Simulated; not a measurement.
Results of a calculation; reference values are marked as such.
Initial-state core-level shifts of the radon ion Rn2+ when its valence configuration changes from [Hg] 6p4. Level of theory: scalar-relativistic Kohn-Sham, PBEsol, spin-polarised, spherical densities, finite nucleus; open shells are filled with parallel spins first (spin-orbit coupling, left out, can overturn this in heavy ions); Fermi nuclear charge, rms radius 5.6915 fm (a radial shooting solver on a logarithmic mesh with Libxc functionals). Shifts are changes of the shell-averaged eigenvalues in eV (positive: less bound); the change of the density at the nucleus, which sets a Mossbauer isomer shift, is in e/bohr^3, on a base of 4.088e+06.

[
 {"valence": "[Xe] 4f14 5d10 6s1 6p5", "2s": "-1.791", "3s": "-1.808", "4p": "-1.806", "4d": "-1.803", "density at nucleus": "-586.6"},
 {"valence": "[Xe] 4f12 5d10 6s2 6p6", "2s": "-53.236", "3s": "-57.997", "4p": "-47.165", "4d": "-45.916", "density at nucleus": "+882.3"},
 {"valence": "[Xe] 4f14 5d8 6s2 6p6", "2s": "-15.644", "3s": "-15.209", "4p": "-14.703", "4d": "-14.677", "density at nucleus": "+249.4"},
 {"valence": "[Xe] 4f14 5d10 6s1.5 6p4.5", "2s": "-0.899", "3s": "-0.907", "4p": "-0.906", "4d": "-0.905", "density at nucleus": "-292.1"},
 {"valence": "[Xe] 4f14 5d9 6s2 6p5", "2s": "-7.792", "3s": "-7.587", "4p": "-7.348", "4d": "-7.336", "density at nucleus": "+122.6"},
 {"valence": "[Xe] 4f13 5d10 6s2 6p5", "2s": "-26.235", "3s": "-28.596", "4p": "-23.400", "4d": "-22.774", "density at nucleus": "+433.1"},
 {"valence": "[Xe] 4f13 5d10 6s1.5 6p5.5", "2s": "-27.111", "3s": "-29.482", "4p": "-24.282", "4d": "-23.655", "density at nucleus": "+119.3"},
 {"valence": "[Xe] 4f13.5 5d10 6s2 6p4.5", "2s": "-13.022", "3s": "-14.197", "4p": "-11.653", "4d": "-11.340", "density at nucleus": "+214.5"},
 {"valence": "[Xe] 4f13.5 5d10 6s1.5 6p5", "2s": "-13.909", "3s": "-15.093", "4p": "-12.547", "4d": "-12.233", "density at nucleus": "-88.3"}
]

Run times: 10 timed runs behind this needed 0.22 to 0.24 s of wall time each (median 0.23 s), on one thread (processor not recorded).
